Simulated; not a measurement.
Results of a calculation; reference values are marked as such.
The caesium ion Cs3+, 52 electrons, occupied as [Kr] 4d10 5s2 5p3 4f1 (not the ground configuration).

Code: a radial shooting solver on a logarithmic mesh with Libxc functionals. Model: Dirac Kohn-Sham, LDA (Slater exchange, VWN5 correlation), spin-unpolarised, spherical densities, point nucleus; open shells fill j = l - 1/2 first.

Energy parts (hartree):
part                       energy
total                  -7781.1980
kinetic                 8284.9242
electron-nucleus      -18876.5979
Hartree                 2996.1801
exchange-correlation    -185.7044

Orbitals (lengths in bohr, moments of r in powers of bohr):
| orbital | occ. | eigenvalue (hartree) | <r^4> | small-component weight |
|---|---|---|---|---|
| 1s1/2 | 2 | -1314.237 | 2.252e-06 | 4.11e-02 |
| 2s1/2 | 2 | -206.9779 | 0.0003777 | 8.85e-03 |
| 2p1/2 | 2 | -194.8749 | 0.0002394 | 8.89e-03 |
| 2p3/2 | 4 | -181.9444 | 0.0002916 | 8.41e-03 |
| 3s1/2 | 2 | -43.79401 | 0.01592 | 2.66e-03 |
| 3p1/2 | 2 | -38.72875 | 0.01501 | 2.60e-03 |
| 3p3/2 | 4 | -36.25092 | 0.01745 | 2.47e-03 |
| 3d3/2 | 4 | -27.31835 | 0.01382 | 2.35e-03 |
| 3d5/2 | 6 | -26.79149 | 0.01449 | 2.31e-03 |
| 4s1/2 | 2 | -9.05286 | 0.4382 | 7.91e-04 |
| 4p1/2 | 2 | -7.23545 | 0.5319 | 7.27e-04 |
| 4p3/2 | 4 | -6.72711 | 0.6194 | 6.83e-04 |
| 4d3/2 | 4 | -3.76913 | 1.087 | 5.40e-04 |
| 4d5/2 | 6 | -3.68508 | 1.143 | 5.29e-04 |
| 4f5/2 | 1 | -0.64306 | 34.02 | 1.74e-04 |
| 4f7/2 | 0 | -0.63871 | 35.17 | 1.71e-04 |
| 5s1/2 | 2 | -1.96195 | 14.66 | 1.67e-04 |
| 5p1/2 | 2 | -1.48828 | 23.77 | 1.34e-04 |
| 5p3/2 | 1 | -1.41583 | 27.46 | 1.25e-04 |
| 5d3/2 | 0 | -0.78456 | 94.68 | 7.13e-05 |
| 5d5/2 | 0 | -0.77657 | 98.20 | 7.02e-05 |
| 5f5/2 | 0 | -0.31322 | 1570 | 3.86e-05 |
| 5f7/2 | 0 | -0.31233 | 1591 | 3.85e-05 |
| 6s1/2 | 0 | -0.69859 | 305.0 | 4.71e-05 |
| 6p1/2 | 0 | -0.56105 | 518.5 | 3.85e-05 |
| 6p3/2 | 0 | -0.54351 | 578.7 | 3.69e-05 |

The highest occupied level is 4f5/2 at -17.499 eV. The configuration is held as typed, so some empty levels lie below it. The density falls to 0.001 e/bohr^3 at r = 3.66 bohr.

The calculation behind this needed 0.16 s (wall time) on one thread (processor not recorded).
